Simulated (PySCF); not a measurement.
SMILES [SiH3]O[SiH2]c1ccco1 (GFN2-xTB optimised geometry):

```
16

Si     0.286    -2.925    -0.048
O     -0.832    -1.755    -0.009
Si    -1.622    -0.344     0.000
C     -0.351     1.031     0.000
C      1.020     1.031     0.000
C      1.431     2.382     0.000
C      0.283     3.115     0.000
O     -0.791     2.314     0.000
H      1.080    -2.743    -1.262
H      1.109    -2.788     1.153
H     -0.472    -4.173    -0.063
H     -2.434    -0.316    -1.217
H     -2.421    -0.331     1.226
H      1.647     0.163     0.000
H      2.434     2.757     0.000
H      0.109     4.173     0.000
```

Method: B3LYP/def2-TZVP (PySCF).

Task: What are the frontier orbital energies and the dipole moment?

Result: HOMO-2 -8.41 eV, HOMO-1 -7.98 eV, HOMO -6.50 eV, LUMO -0.43 eV, LUMO+1 -0.27 eV; dipole moment 1.15 D.

On the same geometry PBE/def2-TZVP (PySCF 2.14.0) gives HOMO-2 -7.19 eV, HOMO-1 -7.02 eV, HOMO -5.71 eV, LUMO -1.14 eV, LUMO+1 -0.94 eV; dipole moment 1.10 D.

Meta-Löwdin charges at B3LYP/def2-TZVP: Si1 0.80, O2 -0.85, Si3 0.93, C4 -0.11, C5 -0.17, C6 -0.19, C7 0.04, O8 -0.23, H9 -0.13, H10 -0.13, H11 -0.12, H12 -0.13, H13 -0.13, H14 0.13, H15 0.13, H16 0.14.
